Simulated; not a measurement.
Reactions of C5H9N, SMILES `CC(C)(C)C#N`.

Calculated with an electronic-structure code (gas phase, PBE0-D4/def2-TZVP geometries, no zero-point term in ΔE). CBS: MP2 limit from def2 TZ/QZ plus the TZ coupled-cluster correction, frozen cores. This one scheme is used for every species. def2 core potentials past Kr. For Sn, Ta, Ti outer-core shells are correlated without core-valence functions, which leaves a few kJ/mol of doubt a bond. Scalar relativity is left out up to krypton. Each species was taken in one conformer, which may not be the lowest.

```json
{"reaction": "`CC(C)(C)C#N` + `[SH][Sn][Cl]` → `C[S][Sn][Cl]` + `CC(C)C#N`", "MP2/CBS(def2) (kJ/mol)": "22", "HF/CBS(def2) (kJ/mol)": "21"}
{"reaction": "`CC(C)(C)C#N` + `[OH][SnH]([OH])[OH]` → `C[O][SnH]([OH])[OH]` + `CC(C)C#N`", "MP2/CBS(def2) (kJ/mol)": "77", "HF/CBS(def2) (kJ/mol)": "51"}
{"reaction": "`CC(C)(C)C#N` + `CC[SiH2]O` → `CCC[SiH2]O` + `CC(C)C#N`", "MP2/CBS(def2) (kJ/mol)": "13", "HF/CBS(def2) (kJ/mol)": "5"}
{"reaction": "`CC(C)(C)C#N` + `OCO` → `N#COCO` + `CC(C)C`", "MP2/CBS(def2) (kJ/mol)": "99", "HF/CBS(def2) (kJ/mol)": "79"}
{"reaction": "`CC(C)(C)C#N` + `[SH][Ti]([Cl])([Cl])[Cl]` → `C[S][Ti]([Cl])([Cl])[Cl]` + `CC(C)C#N`", "MP2/CBS(def2) (kJ/mol)": "10", "HF/CBS(def2) (kJ/mol)": "13"}
{"reaction": "`CC(C)(C)C#N` + propane → `CCCC#N` + `CC(C)C`", "MP2/CBS(def2) (kJ/mol)": "9", "HF/CBS(def2) (kJ/mol)": "-1"}
{"reaction": "`CC(C)(C)C#N` + `[NH]=[Ta]([NH2])([NH2])[OH]` → `CC(C)(C)[N]=[Ta]([NH2])([NH2])[OH]` + `C#N`", "MP2/CBS(def2) (kJ/mol)": "19", "HF/CBS(def2) (kJ/mol)": "49"}
{"reaction": "`CC(C)(C)C#N` + propane → `CCCC(C)(C)C` + `C#N`", "MP2/CBS(def2) (kJ/mol)": "35", "HF/CBS(def2) (kJ/mol)": "59"}
```

Task: Give the CCSD(T)/CBS values in the same order. (Best estimate.)

Result: The calculation gave: 21, 69, 10, 93, 11, 6, 26, 34 kJ/mol.

Largest T1 diagnostic: 0.026, for `[SH][Ti]([Cl])([Cl])[Cl]`, so its coupled-cluster energy is less sure.

Wall times of runs on species here (3 to 23 atoms): PBE0-D4/def2-TZVP relaxation (19 runs), 1.3 to 60 s each on 2 to 8 threads, plus one NVIDIA H100 GPU for 3 of the runs; PBE0-D4/def2-TZVP vibrational analysis (14 runs), 3.6 s to 5.7 min each on 2 to 8 threads, plus one NVIDIA H100 GPU for one of the runs. They ran on various AMD EPYC, Arm Neoverse and Intel Xeon processors (where recorded). Some hosts and some GPUs were shared, and the program was a development build.
